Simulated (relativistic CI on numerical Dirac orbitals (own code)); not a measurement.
## Slater and spin-orbit integrals, Fr⁵²⁺

Method of calculation: Dirac-Coulomb-Breit CI, KLI orbitals optimised for each configuration, a model potential for QED, unscaled Slater integrals (own radial code, finite nucleus).

Slater integrals F^k, G^k are unscaled and averaged over j, outside the closed core [Ar] 3d10; ζ comes from projecting the Hamiltonian with its Breit term on Σ l·s of the shell.

- 4s²4p⁵: ζ(4p) = 1.2054e+06 cm⁻¹; <r>(4p) = 0.3265, <r^2>(4p) = 0.121 (bohr units).
- 4s²4p⁴4d: F^2(4p,4p) = 309140, ζ(4p) = 1.2067e+06, F^2(4p,4d) = 305730, G^1(4p,4d) = 375130, G^3(4p,4d) = 241320, ζ(4d) = 149670 cm⁻¹; <r>(4p) = 0.3265, <r^2>(4p) = 0.121, <r>(4d) = 0.3242, <r^2>(4d) = 0.1203 (bohr units).
- 4s²4p⁴4f: F^2(4p,4p) = 308990, ζ(4p) = 1.2038e+06, F^2(4p,4f) = 312340, G^2(4p,4f) = 233240, G^4(4p,4f) = 174980, ζ(4f) = 30192 cm⁻¹; <r>(4p) = 0.3267, <r^2>(4p) = 0.1211, <r>(4f) = 0.2968, <r^2>(4f) = 0.09912 (bohr units).

Averages of the first 10 configurations, taken without configuration mixing, which lowers the lowest level and can move excited configurations by several eV; other configurations of the list can lie among them:

| Configuration | Parity | States | Average energy above the lowest level (eV) |
| --- | --- | --- | --- |
| 4s²4p⁵ | odd | 6 | 76.3 |
| 4s4p⁶ | even | 2 | 379.3 |
| 4s²4p⁴4d | even | 150 | 386.0 |
| 4s²4p⁴4f | odd | 210 | 650.8 |
| 4s4p⁵4d | odd | 120 | 682.9 |
| 4s4p⁵4f | even | 168 | 948.0 |
| 4s²4p³4d4f | even | 2800 | 961.5 |
| 4p⁶4d | even | 10 | 993.7 |
| 4s4p⁴4d² | even | 1350 | 990.5 |
| 4p⁶4f | odd | 14 | 1259.1 |

Timing: the run behind this needed 1.6 s of wall time on one thread of Arm Neoverse V2. The host was shared with other jobs, which can slow a run.
